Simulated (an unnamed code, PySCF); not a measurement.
Reaction R1 → P1 + 0.5 P2, each structure at its B3LYP-D3(BJ)/def2-TZVP stationary point, reached from a drawn start (curvature not checked).
R1, Cl2CrO2 (SMILES [O]=[Cr](=[O])([Cl])[Cl]) (charge 0, multiplicity 1):
```xyz
5

Cr     0.12480    -0.00107     0.00015
O      1.02934     0.88296     0.89800
O      1.01627    -0.90046    -0.89550
Cl    -1.07314     1.24411    -1.22930
Cl    -1.09727    -1.22554     1.22665
```
P1, ClCrO2 (SMILES [O]=[Cr](=[O])[Cl]) (charge 0, multiplicity 2):
```tsv
atom	x (Å)	y (Å)	z (Å)
Cr	0.0609	0.1050	-0.1110
O	1.6227	0.1434	0.0224
O	-0.6726	1.4835	0.0300
Cl	-1.0109	-1.7317	0.0587
```
P2: Cl2 (SMILES ClCl), charge 0, multiplicity 1.

| level | reaction energy (eV) | cost |
|---|---|---|
| SVWN5/def2-TZVPP | 2.610 | ×0.7 |
| PBE/def2-TZVPP | 2.192 | ×1 |
| PBE-D4/def2-TZVPP | 2.263 | ×1 |
| BLYP-D3(BJ)/def2-TZVPP | 2.185 | ×0.9 |
| BLYP-D4/def2-TZVPP | 2.192 | ×0.9 |
| revPBE/def2-TZVPP | 2.041 | ×1 |
| revPBE-D3(BJ)/def2-TZVPP | 2.184 | ×1 |
| revPBE-D4/def2-TZVPP | 2.218 | ×1 |
| r2SCAN-D4/def2-TZVPP | 2.222 | ×2 |
| B97M-V/def2-TZVPP | 2.081 | ×2 |
| PBE0/def2-TZVPP | 1.622 | ×2 |
| BHLYP-D4/def2-TZVPP | 0.759 | ×8 |
| M06-2X/def2-TZVPP | 0.928 | - |
| CAM-B3LYP-D3(BJ)/def2-TZVPP | 1.523 | ×3 |
| MP2/def2-SVP | 10.349 | - |
| MP2/def2-TZVPP | 10.374 | - |
| SCS-MP2/def2-QZVPP | 9.356 | - |
| CCSD/def2-TZVPP | 0.739 | - |
| CCSD(T)/def2-TZVPP | 2.008 | ×30 |
| CCSD(T)/CBS(def2-TZVPP, def2-QZVPP) | 2.023 | ×800* |

P less R. No zero-point or thermal terms; singlets are restricted closed shells; open shells are unrestricted; no spin–orbit coupling. The spin states of the d-block species are the ones drawn and need not be the lowest.

Correlated levels freeze the cores. CBS(a, b) extrapolates the correlation energy as X⁻³ and adds the Hartree–Fock energy of set b.

Doubts at one or more of the structures used: a spin-contaminated determinant (BHLYP-D4/def2-TZVPP, MP2/def2-SVP, MP2/def2-TZVPP, SCS-MP2/def2-QZVPP, CCSD/def2-TZVPP, CCSD(T)/def2-TZVPP, CCSD(T)/CBS(def2-TZVPP, def2-QZVPP)); T1 above 0.05 (CCSD/def2-TZVPP, CCSD(T)/def2-TZVPP, CCSD(T)/CBS(def2-TZVPP, def2-QZVPP)); a doubt about the state reached (CCSD/def2-TZVPP, CCSD(T)/def2-TZVPP, CCSD(T)/CBS(def2-TZVPP, def2-QZVPP)).

The values were computed with the unnamed code (Gaussian orbitals); PySCF for M06-2X and the D3/D4 terms. Each number belongs to the level named beside it.

Costs are rough ratios of core time to PBE/def2-TZVPP (about 17 s over the structures, on one shared machine); a dash marks a level with no comparable run of its own. A star marks coupled-cluster runs past 200 virtual orbitals, where the program's memory plan changes under this machine's limit, so their costs aren't comparable with smaller runs.

The unnamed code is a first-principles code.
